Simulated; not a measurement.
Values are calculated unless marked as measured or tabulated.
The europium ion Eu2+, configuration [Xe] 4f7 (the NIST ground configuration). Code: a radial shooting solver on a logarithmic mesh with Libxc functionals. Model: scalar-relativistic Kohn-Sham, PBE, spin-unpolarised, spherical densities, finite nucleus; Fermi nuclear charge, rms radius 5.1115 fm.

Unscreened Slater integrals over Kohn-Sham orbitals (cm^-1).

integral    value
F0(4f,4f)  217300
F2(4f,4f)   99626
F4(4f,4f)   61822
F6(4f,4f)   44288
F0(4f,5p)  144290
F2(4f,5p)   51583
G2(4f,5p)   29742
G4(4f,5p)   22282
F0(4f,5s)  162470
G3(4f,5s)   33527
F0(4f,4d)  251910
F2(4f,4d)  117510
F4(4f,4d)   74342
G1(4f,4d)  137920
G3(4f,4d)   85969
G5(4f,4d)   60607
F0(5p,5p)  122320
F2(5p,5p)   65828
F0(5p,5s)  131300
G1(5p,5s)   87509
F0(5p,4d)  153740
F2(5p,4d)   41960
G1(5p,4d)   11537
G3(5p,4d)   11205
F0(5s,5s)  143160
F0(5s,4d)  175820
G2(5s,4d)   18347
F0(4d,4d)  302180
F2(4d,4d)  153580
F4(4d,4d)  102690

Derived for the open shells (J is the average intra-shell exchange parameter used in DFT+U). 4f: F4/F2 = 0.621, F6/F2 = 0.445, J = (286 F2 + 195 F4 + 250 F6)/6435 = 8022 cm^-1.

The run behind this took 0.13 s of wall time on one thread (processor not recorded).
